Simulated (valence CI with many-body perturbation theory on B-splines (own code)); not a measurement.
E1 line list for Ac LXXVI

Calculated by configuration interaction combined with many-body perturbation theory (CI+MBPT): four valence electrons over a frozen Dirac-Fock core [Ne], radial functions for each j: 11 s, 11 p, 10 d, 8 f, 5 g, 2 h, with the one-electron correlation potential Σ1, the two-electron term Σ2, the three-electron term Σ3, Breit, model QED; selected CI, second order for the rest, scaled by the run's own slope (own B-spline code, finite nucleus).

No measured spectrum was set against this ion. As an estimate, large intervals hold to a few tenths of a per cent, small ones and those within an open d or f shell to about a per cent. Among the levels kept, up to 590 cm⁻¹ of a level comes from second order outside the variational space, and about a tenth of that is noise between levels of different J, which matters for small intervals.

Lines 51 to 100 of 552 in falling wavelength, among levels below 261.42 Ry, chosen from the strongest by gf and those to the six lowest levels. Wavelengths and rates use the calculated energies. Electric multipoles are in the length gauge, E1 and E2 with the static RPA response of the core. Weak lines are less certain than strong ones. Lines between different terms over intervals too small for the method are left out, as are lines whose strength nearly cancels. The highest levels of a list are the least certain.

Levels are named by their leading jj configuration (3d3/2^4 stands for four electrons in 3d with j = 3/2), which in mixed levels can hold well under half, so a name can repeat and another be missing. Letters in brackets count levels of one name in rising energy.

| λ vac (nm) | Upper | Lower | A (s⁻¹) | log gf | Branch % |
| --- | --- | --- | --- | --- | --- |
| 4.762 | (3p1/2^2 3d5/2^2) J=2 | (3s 3p1/2 3d5/2^2) J=3 [a] | 1.19e+11 | -0.69 | 7.6 |
| 4.730 | (3s 3p1/2^2 3p3/2) J=1 | (3s^2 3p1/2 3p3/2) J=1 | 2.64e+10 | -1.58 | 0.9 |
| 4.725 | (3p1/2^2 3d3/2 3d5/2) J=4 | (3s 3p1/2 3d3/2 3d5/2) J=4 [b] | 4.63e+10 | -0.86 | 5.2 |
| 4.722 | (3s 3p1/2^2 3d3/2) J=2 | (3s 3p1/2^2 3p3/2) J=1 | 1.56e+10 | -1.58 | 16.8 |
| 4.710 | (3s 3p1/2 3p3/2 3d5/2) J=4 [c] | (3s^2 3p3/2 3d5/2) J=4 | 3.12e+10 | -1.03 | 0.6 |
| 4.694 | (3s 3p1/2 3p3/2 3d3/2) J=2 [d] | (3s^2 3p3/2 3d3/2) J=3 | 5.30e+10 | -1.06 | 0.2 |
| 4.689 | (3p1/2^2 3d5/2^2) J=4 | (3s 3p1/2 3d5/2^2) J=5 | 1.13e+11 | -0.47 | 8.5 |
| 4.671 | (3s 3p1/2 3d3/2^2) J=2 [a] | (3s 3p1/2 3p3/2 3d3/2) J=3 [a] | 5.25e+10 | -1.07 | 6.4 |
| 4.662 | (3p1/2^2 3d3/2 3d5/2) J=4 | (3s 3p1/2 3d3/2 3d5/2) J=5 | 1.15e+11 | -0.47 | 12.9 |
| 4.659 | (3p1/2 3p3/2^2 3d3/2) J=2 [b] | (3s 3p3/2^2 3d3/2) J=3 [a] | 6.73e+10 | -0.96 | 0.3 |
| 4.645 | (3s^2 3p1/2 3d3/2) J=2 | (3s^2 3p1/2 3p3/2) J=2 | 1.78e+10 | -1.54 | 98.7 |
| 4.644 | (3s 3p1/2 3d3/2 3d5/2) J=5 | (3s 3p1/2 3p3/2 3d5/2) J=4 [c] | 1.94e+10 | -1.16 | 2.7 |
| 4.636 | (3p1/2 3p3/2^2 3d3/2) J=3 [b] | (3s 3p3/2^2 3d3/2) J=4 | 9.50e+10 | -0.67 | 0.5 |
| 4.634 | (3s 3p1/2 3d3/2 3d5/2) J=2 [b] | (3s 3p1/2 3p3/2 3d5/2) J=3 [b] | 6.86e+10 | -0.96 | 1.9 |
| 4.632 | (3p1/2^2 3d3/2 3d5/2) J=3 | (3s 3p1/2 3d3/2 3d5/2) J=2 [b] | 3.98e+10 | -1.05 | 4.9 |
| 4.627 | (3p1/2^2 3p3/2 3d5/2) J=4 | (3s 3p1/2 3p3/2 3d5/2) J=5 | 8.85e+10 | -0.59 | 2.6 |
| 4.620 | (3p1/2^2 3d3/2^2) J=2 | (3s 3p1/2 3d3/2^2) J=2 [b] | 7.40e+10 | -0.93 | 25.3 |
| 4.598 | (3p1/2^2 3d3/2^2) J=2 | (3p1/2^2 3p3/2 3d3/2) J=3 | 9.12e+10 | -0.84 | 31.2 |
| 4.598 | (3p1/2^2 3p3/2^2) J=2 | (3s 3p1/2 3p3/2^2) J=3 | 1.14e+11 | -0.74 | 2.2 |
| 4.586 | (3p1/2^2 3p3/2 3d3/2) J=3 | (3s 3p1/2 3p3/2 3d3/2) J=4 | 1.16e+11 | -0.59 | 3.9 |
| 4.577 | (3p1/2^2 3d3/2 3d5/2) J=3 | (3s 3p1/2 3d3/2 3d5/2) J=4 [a] | 1.06e+11 | -0.63 | 13.1 |
| 4.575 | (3p1/2^2 3d3/2 3d5/2) J=2 | (3p1/2^2 3p3/2 3d5/2) J=3 | 7.71e+10 | -0.92 | 8.9 |
| 4.532 | (3p1/2^2 3p3/2 3d5/2) J=3 | (3s 3p1/2 3p3/2 3d5/2) J=4 [b] | 5.71e+10 | -0.91 | 1.6 |
| 4.458 | (3s^2 3p1/2 3d3/2) J=2 | (3s^2 3p1/2 3p3/2) J=1 | 2.40e+08 | -3.45 | 1.3 |
| 4.439 | (3p1/2^2 3p3/2 3d3/2) J=1 | (3p1/2^2 3p3/2^2) J=2 | 1.18e+11 | -0.98 | 2.7 |
| 4.366 | (3s 3p1/2^2 3d3/2) J=1 | (3s 3p1/2^2 3p3/2) J=2 | 9.90e+09 | -2.07 | 10.4 |
| 4.352 | (3p1/2^2 3d5/2^2) J=4 | (3s 3p1/2 3d5/2^2) J=4 [a] | 2.54e+10 | -1.19 | 1.9 |
| 4.320 | (3s 3p1/2 3d3/2 3d5/2) J=4 [a] | (3s 3p1/2 3p3/2 3d5/2) J=5 | 2.83e+10 | -1.15 | 3.2 |
| 4.316 | (3s 3p1/2 3d3/2 3d5/2) J=4 [b] | (3s 3p1/2 3p3/2 3d5/2) J=4 [b] | 3.23e+10 | -1.09 | 2.0 |
| 4.221 | (3s 3p1/2^2 3d3/2) J=2 | (3s 3p1/2^2 3p3/2) J=2 | 1.61e+10 | -1.67 | 17.3 |
| 4.175 | (3p1/2^2 3p3/2 3d5/2) J=4 | (3s 3p1/2 3p3/2 3d5/2) J=4 [a] | 5.26e+10 | -0.91 | 1.5 |
| 4.007 | (3p1/2^2 3d3/2 3d5/2) J=4 | (3p1/2^2 3p3/2 3d5/2) J=4 | 3.81e+10 | -1.08 | 4.3 |
| 3.980 | (3s 3p1/2 3d3/2 3d5/2) J=5 | (3s 3p1/2 3p3/2 3d5/2) J=5 | 2.62e+10 | -1.17 | 3.6 |
| 3.776 | (3s^2 3p1/2 3d3/2) J=1 | (3s^2 3p1/2 3p3/2) J=2 | 1.37e+10 | -2.06 | 0.1 |
| 3.652 | (3s^2 3p1/2 3d3/2) J=1 | (3s^2 3p1/2 3p3/2) J=1 | 2.77e+09 | -2.78 | 0.0 |
| 2.975 | (3s 3p1/2 3d5/2^2) J=4 [b] | (3s^2 3d3/2 3d5/2) J=3 | 8.01e+10 | -1.02 | 5.3 |
| 2.908 | (3s 3p1/2 3d3/2 3d5/2) J=3 [d] | (3s^2 3d3/2^2) J=2 | 1.16e+11 | -0.99 | 0.7 |
| 2.772 | (3s 3p1/2^2 3d5/2) J=3 | (3s^2 3p1/2 3d3/2) J=2 | 4.47e+09 | -2.44 | 0.7 |
| 2.769 | (3s 3p1/2 3d5/2^2) J=4 [a] | (3s 3p1/2 3p3/2 3d5/2) J=3 [c] | 6.64e+10 | -1.16 | 4.1 |
| 2.719 | (3s 3p1/2 3d5/2^2) J=3 [b] | (3s 3p1/2 3p3/2 3d5/2) J=2 [d] | 4.69e+11 | -0.44 | 20.1 |
| 2.699 | (3s 3p1/2 3d3/2 3d5/2) J=3 [b] | (3s 3p1/2 3p3/2 3d3/2) J=3 [c] | 1.34e+11 | -0.99 | 8.3 |
| 2.685 | (3s 3p1/2 3d5/2^2) J=2 [b] | (3s 3p1/2 3p3/2 3d5/2) J=2 [d] | 1.39e+11 | -1.13 | 6.8 |
| 2.684 | (3s 3p1/2 3d5/2^2) J=3 [a] | (3s 3p1/2 3p3/2 3d5/2) J=2 [c] | 1.62e+11 | -0.91 | 10.8 |
| 2.676 | (3s 3p1/2 3d5/2^2) J=1 [a] | (3s 3p1/2 3p3/2 3d5/2) J=2 [d] | 2.02e+11 | -1.19 | 9.2 |
| 2.670 | (3s 3p1/2 3d3/2 3d5/2) J=4 [b] | (3s 3p1/2 3p3/2 3d3/2) J=3 [c] | 3.26e+11 | -0.50 | 19.8 |
| 2.668 | (3s 3p1/2 3d5/2^2) J=5 | (3s 3p1/2 3p3/2 3d5/2) J=4 [c] | 3.14e+11 | -0.43 | 25.7 |
| 2.667 | (3s 3p1/2 3d5/2^2) J=4 [b] | (3s 3p1/2 3p3/2 3d5/2) J=3 [d] | 6.16e+11 | -0.23 | 41.1 |
| 2.661 | (3s 3p1/2 3d5/2^2) J=4 [a] | (3s 3p1/2 3p3/2 3d5/2) J=3 [b] | 1.36e+11 | -0.89 | 8.4 |
| 2.656 | (3s 3p1/2 3p3/2 3d5/2) J=2 [b] | (3s 3p1/2 3p3/2^2) J=2 [b] | 1.95e+11 | -0.99 | 5.9 |
| 2.655 | (3s 3p1/2 3d3/2 3d5/2) J=2 [c] | (3s 3p1/2 3p3/2 3d3/2) J=1 [c] | 1.55e+11 | -1.09 | 10.7 |

The run behind this took 2.2 min (wall time) on one thread of Intel Xeon Platinum 8488C (Sapphire Rapids). The host was shared, so the time is rough.
